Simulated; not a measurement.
**A relaxation, step by step**

CH₅BFNS, closed shell, PBE0-D4/def2-TZVP. Settings:

```yaml
hamiltonian: {xc: pbe0, dispersion: d4}
relax: {f_tol: 0.005, max_steps: 200}
```

Start, a step off a saddle point along its unstable mode:

```
atom    x (Å)    y (Å)    z (Å)
  B1  -0.5776   0.1147   1.1559
  N2   0.5080  -0.0501   0.1708
  C3   0.1589  -0.4668  -1.1619
  S4  -0.5720   1.8423   1.6130
  H5   0.3350   1.5860   0.7127
  F6  -1.3818  -0.8664   1.5379
  H7   1.3366  -0.4889   0.5393
  H8  -0.2175  -1.4905  -1.1906
  H9   1.0267  -0.3789  -1.8179
 H10  -0.6162   0.1987  -1.5593
```

| step | energy less the last (meV) | largest force component (eV/Å) |
| --- | --- | --- |
| 1 | 1515.9 | 1.796 |
| 2 | 1155.1 | 0.994 |
| 3 | 967.0 | 0.743 |
| 4 | 858.5 | 1.111 |
| 5 | 718.5 | 0.489 |
| 6 | 571.2 | 0.467 |
| 7 | 417.4 | 0.805 |
| 8 | 285.9 | 0.997 |
| 9 | 134.0 | 0.425 |
| 10 | 66.7 | 0.302 |
| 11 | 42.9 | 0.443 |
| 12 | 30.1 | 0.248 |
| 13 | 19.4 | 0.193 |
| 14 | 6.9 | 0.204 |
| 15 (rejected trial) | 96.6 | 1.592 |
| 16 | 1.9 | 0.107 |
| 17 | 1.8 | 0.162 |
| 18 | 0.4 | 0.077 |
| 19 | 0.1 | 0.024 |
| 20 | 0.0 | 0.005 |
| 21 (rejected trial) | 0.0 | 0.025 |
| 22 | 0.0 | 0.009 |
| 23 | 0.0 | 0.002 |

Step 3, positions (Å) and forces (eV/Å):

```tsv
atom	x	y	z	Fx	Fy	Fz
B1	-0.540	0.120	1.131	0.472	-0.033	-0.487
N2	0.529	-0.082	0.145	-0.522	-0.046	0.091
C3	0.155	-0.531	-1.185	-0.023	-0.057	-0.010
S4	-0.650	1.809	1.748	0.526	-0.122	-0.448
H5	0.378	1.954	0.838	-0.593	0.507	0.743
F6	-1.381	-0.846	1.477	-0.151	0.087	0.088
H7	1.337	-0.555	0.505	0.308	-0.183	0.086
H8	-0.238	-1.553	-1.228	-0.010	-0.049	-0.028
H9	1.018	-0.458	-1.850	-0.008	-0.051	-0.023
H10	-0.610	0.142	-1.582	0.001	-0.052	-0.013
```

Step 5, positions (Å) and forces (eV/Å):

```tsv
atom	x	y	z	Fx	Fy	Fz
B1	-0.508	0.159	1.063	-0.139	-0.147	0.092
N2	0.526	-0.116	0.100	0.273	-0.362	0.107
C3	0.160	-0.617	-1.215	-0.276	-0.047	-0.022
S4	-0.600	1.762	1.897	0.489	0.055	-0.315
H5	0.384	2.220	1.081	-0.299	0.064	0.448
F6	-1.500	-0.700	1.352	0.195	0.143	-0.274
H7	1.386	-0.538	0.456	-0.402	0.457	-0.117
H8	-0.142	-1.674	-1.227	0.084	0.041	-0.048
H9	0.985	-0.465	-1.919	-0.080	-0.082	0.101
H10	-0.690	-0.031	-1.590	0.156	-0.123	0.028
```

Step 9, positions (Å) and forces (eV/Å):

| atom | x | y | z | Fx | Fy | Fz |
| --- | --- | --- | --- | --- | --- | --- |
| B1 | -0.585 | 0.277 | 0.929 | -0.265 | 0.014 | 0.425 |
| N2 | 0.391 | -0.059 | -0.007 | 0.264 | -0.029 | 0.083 |
| C3 | 0.144 | -0.809 | -1.226 | -0.085 | 0.046 | 0.017 |
| S4 | -0.371 | 1.565 | 2.235 | 0.054 | -0.190 | -0.285 |
| H5 | 0.623 | 2.216 | 1.602 | -0.040 | -0.098 | 0.107 |
| F6 | -1.772 | -0.358 | 0.932 | 0.246 | 0.251 | -0.174 |
| H7 | 1.358 | 0.138 | 0.226 | -0.358 | 0.040 | -0.316 |
| H8 | 0.117 | -1.898 | -1.076 | 0.053 | 0.165 | 0.030 |
| H9 | 0.913 | -0.573 | -1.964 | -0.024 | -0.065 | 0.029 |
| H10 | -0.819 | -0.499 | -1.651 | 0.154 | -0.135 | 0.085 |

Last step (23):

```xyz
10
angstrom
B -0.6664 0.4821 0.7713
N 0.3492 0.0133 -0.0601
C 0.1656 -0.8834 -1.1797
S -0.4326 1.6151 2.1855
H 0.8967 1.7450 2.0595
F -1.9304 0.0970 0.5526
H 1.2980 0.3018 0.1032
H 0.7237 -1.8145 -1.0435
H 0.4868 -0.4232 -2.1189
H -0.8905 -1.1330 -1.2700
```

Hardware: 4 CPU threads of an Intel Xeon, shared host. Wall time about 110 s.
